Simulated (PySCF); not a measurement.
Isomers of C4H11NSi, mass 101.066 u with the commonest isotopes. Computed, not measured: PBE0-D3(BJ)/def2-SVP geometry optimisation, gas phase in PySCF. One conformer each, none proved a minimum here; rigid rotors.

Question: Order these by dipole moment, smallest first.
A. `[CH2:1]=[N:2][SiH2:3][CH2:4][CH2:5][CH3:6]` with C1–N2–Si3–C4 120°, N2–Si3–C4–C5 162°, Si3–C4–C5–C6 61°
B. `[CH3:1][Si@H:2]1[CH2:3][CH2:4][CH2:5][NH:6]1` with C1–Si2–C3–C4 100°, Si2–C3–C4–C5 37°, C3–C4–C5–N6 -42°, C4–C5–N6–Si2 27°
C. `[CH3:1][NH:2][Si@@H:3]1[CH2:4][C@H:5]1[CH3:6]` with C1–N2–Si3–C4 -69°
D. `[CH3:1][C@H:2]1[CH2:3][CH2:4][SiH2:5][NH:6]1` with C1–C2–C3–C4 163°, C2–C3–C4–Si5 -37°, C3–C4–Si5–N6 19°, C4–Si5–N6–C2 3°
E. `[CH3:1][CH2:2][CH2:3]/[CH:4]=[N:5]/[SiH3:6]` with C1–C2–C3–C4 65°, C2–C3–C4–N5 -124°
F. `[CH3:1][N:2]1[CH2:3][CH2:4][CH2:5][SiH2:6]1` with C1–N2–C3–C4 -169°, N2–C3–C4–C5 -41°, C3–C4–C5–Si6 36°, C4–C5–Si6–N2 -19°

Answer: B (0.55 D), F (0.77 D), D (0.98 D), A (1.17 D), C (1.32 D), E (1.83 D).

Question: Order these by rotational constant C, largest first.
A. `[CH2:1]=[N:2][SiH2:3][CH2:4][CH2:5][CH3:6]` with C1–N2–Si3–C4 120°, N2–Si3–C4–C5 162°, Si3–C4–C5–C6 61°
B. `[CH3:1][C@H:2]1[CH2:3][CH2:4][SiH2:5][NH:6]1` with C1–C2–C3–C4 163°, C2–C3–C4–Si5 -37°, C3–C4–Si5–N6 19°, C4–Si5–N6–C2 3°
C. `[CH3:1][N:2]1[CH2:3][CH2:4][CH2:5][SiH2:6]1` with C1–N2–C3–C4 -169°, N2–C3–C4–C5 -41°, C3–C4–C5–Si6 36°, C4–C5–Si6–N2 -19°
D. `[CH3:1][CH2:2][CH2:3]/[CH:4]=[N:5]/[SiH3:6]` with C1–C2–C3–C4 65°, C2–C3–C4–N5 -124°
E. `[CH3:1][Si@H:2]1[CH2:3][CH2:4][CH2:5][NH:6]1` with C1–Si2–C3–C4 100°, Si2–C3–C4–C5 37°, C3–C4–C5–N6 -42°, C4–C5–N6–Si2 27°
F. `[CH3:1][NH:2][Si@@H:3]1[CH2:4][C@H:5]1[CH3:6]` with C1–N2–Si3–C4 -69°

Answer: E (1890 MHz), C (1806 MHz), B (1724 MHz), F (1364 MHz), A (1136 MHz), D (1041 MHz).

Question: Order these by out-of-plane moment Σ m c² = (Ia + Ib − Ic)/2, largest first.
A. `[CH3:1][NH:2][Si@@H:3]1[CH2:4][C@H:5]1[CH3:6]` with C1–N2–Si3–C4 -69°
B. `[CH3:1][Si@H:2]1[CH2:3][CH2:4][CH2:5][NH:6]1` with C1–Si2–C3–C4 100°, Si2–C3–C4–C5 37°, C3–C4–C5–N6 -42°, C4–C5–N6–Si2 27°
C. `[CH3:1][C@@H:2]1[CH2:3][CH2:4][NH:5][SiH2:6]1` with C1–C2–C3–C4 -166°, C2–C3–C4–N5 42°, C3–C4–N5–Si6 -25°, C4–N5–Si6–C2 3°
D. `[CH3:1][CH2:2][CH2:3]/[CH:4]=[N:5]/[SiH3:6]` with C1–C2–C3–C4 65°, C2–C3–C4–N5 -124°
E. `[CH3:1][C@H:2]1[CH2:3][CH2:4][SiH2:5][NH:6]1` with C1–C2–C3–C4 163°, C2–C3–C4–Si5 -37°, C3–C4–Si5–N6 19°, C4–Si5–N6–C2 3°
F. `[CH3:1][N:2]1[CH2:3][CH2:4][CH2:5][SiH2:6]1` with C1–N2–C3–C4 -169°, N2–C3–C4–C5 -41°, C3–C4–C5–Si6 36°, C4–C5–Si6–N2 -19°
G. `[CH2:1]=[N:2][SiH2:3][CH2:4][CH2:5][CH3:6]` with C1–N2–Si3–C4 120°, N2–Si3–C4–C5 162°, Si3–C4–C5–C6 61°

Answer: B (30.01 u·Å²), A (22.28 u·Å²), G (19.97 u·Å²), D (16.83 u·Å²), E (13.44 u·Å²), C (12.80 u·Å²), F (11.54 u·Å²).

```tsv
SMILES	point group	Ia (u·Å²)	Ib (u·Å²)	Ic (u·Å²)	κ	μa (D)	μb (D)	μc (D)
CN1CCC[SiH2]1	C1	120.32	182.63	279.88	-0.20	0.04	0.75	0.16
CN[Si@@H]1C[C@H]1C	C1	64.90	350.04	370.38	-0.98	1.13	0.54	0.42
CCC/C=N/[SiH3]	C1	74.06	445.12	485.51	-0.97	1.40	0.35	1.13
C=N[SiH2]CCC	C1	60.71	424.14	444.90	-0.98	0.17	0.39	1.09
C[Si@H]1CCCN1	C1	106.79	220.69	267.46	-0.72	0.32	0.34	0.28
C[C@H]1CC[SiH2]N1	C1	98.74	221.22	293.08	-0.67	0.89	0.08	0.41
C[C@@H]1CCN[SiH2]1	C1	121.57	188.75	284.72	-0.24	0.50	0.77	0.35
```

Cost: 7 timed runs behind this (PBE0-D3(BJ)/def2-SVP geometry optimisation; inputs of 17 atoms) took 28 s to 2.3 min of wall time each (median 65 s), on one thread of AMD EPYC 9R45 (where recorded). Some hosts were shared, so the times are rough.
